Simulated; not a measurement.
Reactions of `C[SiH2][Te]B(O)O`.

Gas-phase electronic energies from the program, PBE0-D4/def2-TZVP geometries. CBS: MP2 limit from def2 TZ/QZ plus the TZ coupled-cluster correction, frozen cores. This one scheme is used for every species. DFT in def2-TZVPP. B3LYP here is the variant with VWN-RPA as its local correlation; programs differ in this. Elements past krypton have def2 core potentials. For Se, Te outer-core shells are correlated without core-valence functions, which leaves a few kJ/mol of doubt a bond. Scalar relativity is left out up to krypton. One conformer a species, not always the lowest.

```csv
reaction,MP2/CBS(def2) (eV),B3LYP-D4 (eV),HF/CBS(def2) (eV),PBE0-D4 (eV),CCSD(T)/CBS(def2) (eV)
`C[SiH2][Te]B(O)O` + `OB(O)O` → `C[SiH2]OB(O)O` + `OB(O)[TeH]`,-0.17,-0.32,-0.50,-0.17,-0.25
`C[SiH2][Te]B(O)O` + `OC(F)(F)F` → `C[SiH2]OC(F)(F)F` + `OB(O)[TeH]`,-0.15,-0.30,-0.45,-0.14,-0.23
`C[SiH2][Te]B(O)O` + `CC(C)[TeH]` → `CC(C)[Te]B(O)O` + `C[SiH2][TeH]`,0.00,-0.01,0.02,-0.01,-0.01
`C[SiH2][Te]B(O)O` + `FC(F)(F)S` → `OB(O)SC(F)(F)F` + `C[SiH2][TeH]`,-0.11,-0.24,-0.23,-0.22,-0.17
`C[SiH2][Te]B(O)O` + `OB[SiH3]` → `C[SiH2]OB[SiH3]` + `OB(O)[TeH]`,-0.08,-0.24,-0.42,-0.08,-0.17
`C[SiH2][Te]B(O)O` + `CC[SeH]` → `CC[Se]B(O)O` + `C[SiH2][TeH]`,-0.13,-0.18,-0.18,-0.18,-0.16
`C[SiH2][Te]B(O)O` + `O[SiH2][SiH](O)F` → `CO[SiH2][SiH](O)F` + `OB(O)[Te][SiH3]`,1.17,0.96,0.88,1.03,1.07
`C[SiH2][Te]B(O)O` + `B[SeH]` → `B[Se][SiH2]C` + `OB(O)[TeH]`,0.14,0.10,0.09,0.11,0.11
`C[SiH2][Te]B(O)O` + H₂O → `C[SiH2]O` + `OB(O)[TeH]`,-0.07,-0.24,-0.45,-0.11,-0.15
`C[SiH2][Te]B(O)O` + `CBN` → `CBN[SiH2]C` + `OB(O)[TeH]`,0.38,0.27,0.19,0.36,0.30
```

Largest T1 diagnostic: 0.014, for `OB[SiH3]`.

Wall times of runs on species here (3 to 16 atoms): PBE0-D4/def2-TZVPP single point (24 runs), 0.2 to 9.5 s each on 2 to 4 threads, plus one NVIDIA H100 GPU for 7 of the runs; PBE0-D4/def2-TZVP vibrational analysis (16 runs), 0.8 s to 3.6 min each on 2 to 4 threads, plus one NVIDIA H100 GPU for one of the runs. They ran on various AMD EPYC and Arm Neoverse processors (where recorded). Some hosts and some GPUs were shared, and the program was a development build.
